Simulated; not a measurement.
A set of 12 reactions (group exchange), with CCSD(T)/CBS values in kJ/mol:

```tsv
reaction	ΔE
`CC(O)([SiH3])Cl` + `CC1=C(Cl)C1` → `[SiH3]C1=C(Cl)C1` + `CC(C)(O)Cl`	-46.0
`C=[CH][GeH]([OH])[SH]` + `FCN[SiH3]` → `[OH][GeH]([SiH3])[SH]` + `C=CNCF`	63.9
`BS[SiH2]OC` + `C[SiH2]N` → `BS[SiH2][SiH2]C` + `CON`	363.6
`C[Se][InH][F]` + `C=N` → `C[Se]C=N` + `[F][InH2]`	135.4
`[CH3][GeH]([CH3])[PH2]` + SiH₄ → `[CH3][GeH]([SiH3])[PH2]` + CH₄	-34.8
`C[O][Ta]([NH2])([F])=[S]` + CH₄ → `[CH3][Ta]([NH2])([F])=[S]` + CH₃OH	165.7
`FC[SiH2]CCl` + BH₃ → `BC[SiH2]CF` + HCl	-100.5
`C=C[SiH](C)F` + `CSC(=N)O` → `C=C[Si](C)(O)F` + `CSC=N`	-145.7
`B[SiH](C)OC` + `C=C(O)S` → `CO[SiH](C)S` + `BC(=C)O`	-170.8
`C=C[SiH](C)F` + `CCOCN` → `C[SiH](F)CN` + `C=COCC`	13.8
`ClC[SiH2]B(Cl)Cl` + `[GaH3]` → `ClC[SiH2][GaH2]` + `ClBCl`	-43.9
`[CH3][Sb]([CH3])[CH3]` + BH₃ → `[BH2][Sb]([CH3])[CH3]` + CH₄	-31.3
```

Computed with an electronic-structure code on PBE0-D4/def2-TZVP structures; ΔE is electronic, products minus reactants. CCSD(T)/CBS adds triple-zeta CCSD(T) − MP2 to the extrapolated MP2 energy (def2 sets, frozen cores). This one scheme is used for every species. DFT in def2-TZVPP. B3LYP here is the variant with VWN-RPA as its local correlation; programs differ in this. Elements past krypton have def2 core potentials. For Ga, Ge, In, Sb, Se, Ta outer-core shells are correlated without core-valence functions, which leaves a few kJ/mol of doubt a bond. Scalar relativity is left out up to krypton. One conformer a species, not always the lowest. Close contacts that the SMILES don't draw, and that count in the energies: Ga···Cl 2.76 Å in `ClC[SiH2][GaH2]`.

Task: Give the mean, mean absolute and largest difference (level minus CCSD(T)/CBS, kJ/mol) for: r2SCAN-D4, B3LYP-D4, ωB97M-V, B2PLYP, PBE, PBE0, B3LYP, HF/def2-TZVPP, MP2/def2-TZVPP, SCS-MP2/def2-TZVPP, HF/def2-QZVPP, MP2/def2-QZVPP, SCS-MP2/def2-QZVPP, CCSD/CBS(def2). (Best estimate.)

Result: the program gave:
| level | mean | mean absolute | largest |
| --- | --- | --- | --- |
| r2SCAN-D4 | -4.6 | 8.1 | -17.6 |
| B3LYP-D4 | -1.6 | 6.8 | -13.9 |
| ωB97M-V | -0.6 | 3.5 | -10.5 |
| B2PLYP | 0.3 | 3.3 | 9.8 |
| PBE | -8.2 | 14.9 | -44.9 |
| PBE0 | -5.7 | 10.3 | -27.2 |
| B3LYP | -1.4 | 6.2 | -14.5 |
| HF/def2-TZVPP | 8.2 | 9.4 | 26.1 |
| MP2/def2-TZVPP | 1.7 | 4.8 | 16.3 |
| SCS-MP2/def2-TZVPP | 3.4 | 5.2 | 10.9 |
| HF/def2-QZVPP | 8.4 | 9.7 | 29.6 |
| MP2/def2-QZVPP | 1.9 | 4.7 | 21.2 |
| SCS-MP2/def2-QZVPP | 3.7 | 5.1 | 15.9 |
| CCSD/CBS(def2) | 1.1 | 1.6 | 5.9 |

The largest T1 diagnostic in the set is 0.020, for `[CH3][Ta]([NH2])([F])=[S]` (customary mark 0.02).

CCSD(T)/CBS is a level of theory with its own doubt, and the functionals carry their triple-zeta basis error, so these figures describe this set and don't rank the functionals.

Wall times of runs on species here (2 to 14 atoms): PBE0-D4/def2-TZVPP single point (44 runs), 0.2 to 15 s each on 2 to 4 threads, plus one NVIDIA H100 GPU for 3 of the runs; B97M-V/def2-TZVPP single point (33 runs), 0.7 to 30 s each on 2 to 4 threads, plus one NVIDIA H100 GPU for one of the runs; PBE0-D4/def2-TZVP relaxation (44 runs), 0.65 s to 2.2 min each on 2 to 4 threads, plus one NVIDIA H100 GPU for 3 of the runs; CCSD(T)/def2-TZVPP single point (44 runs), 0.25 s to 6.6 min each on 2 to 4 threads, plus one NVIDIA H100 GPU for 4 of the runs. They ran on various AMD EPYC, Arm Neoverse and Intel Xeon processors (where recorded). Some hosts and some GPUs were shared, and the program was a development build.
